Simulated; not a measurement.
Reactions of `F[C](F)(F)[GeH3]`.

Program: an electronic-structure code. Geometries: PBE0-D4/def2-TZVP. ΔE: electronic, gas phase. CCSD(T)/CBS is the MP2 limit (def2-TZVPP, def2-QZVPP) plus CCSD(T) − MP2 in def2-TZVPP, frozen cores. This one scheme is used for every species. Elements past krypton have def2 core potentials. For Ge, Te outer-core shells are correlated without core-valence functions, which leaves a few kJ/mol of doubt a bond. Scalar relativity is left out up to krypton. One conformer a species, not always the lowest.

Problem. Order these by ΔE at CCSD(T)/CBS, lowest first. (Best estimate.)
A. `F[C](F)(F)[GeH3]` + `OB(O)[TeH]` → `OB(O)[Te]C(F)(F)F` + GeH₄
B. `F[C](F)(F)[GeH3]` + `NC#CO` → `NC#C[O][GeH3]` + `FC(F)F`
C. `F[C](F)(F)[GeH3]` + `CCN` → `CC[NH][GeH3]` + `FC(F)F`
D. `F[C](F)(F)[GeH3]` + `O[SiH](F)S` → `O[SiH](F)[S][GeH3]` + `FC(F)F`
E. `F[C](F)(F)[GeH3]` + `N[SiH](O)F` → `O[SiH](F)[NH][GeH3]` + `FC(F)F`
F. `F[C](F)(F)[GeH3]` + `OCF` → `FCOC(F)(F)F` + GeH₄

Solution. D (-21.7 kcal/mol), B (-17.1 kcal/mol), E (-11.7 kcal/mol), C (-9.8 kcal/mol), F (-0.8 kcal/mol), A (+1.4 kcal/mol).

Largest T1 diagnostic: 0.013, for `OB(O)[Te]C(F)(F)F`.

Wall times of runs on species here: PBE0-D4/def2-TZVP vibrational analysis (13 runs), 11 s to 2.3 min each. They ran on 2 to 4 threads of various AMD EPYC, Arm Neoverse and Intel Xeon processors (where recorded), plus one NVIDIA H100 GPU for 2 of the runs. Some shared hosts and GPUs; development build.
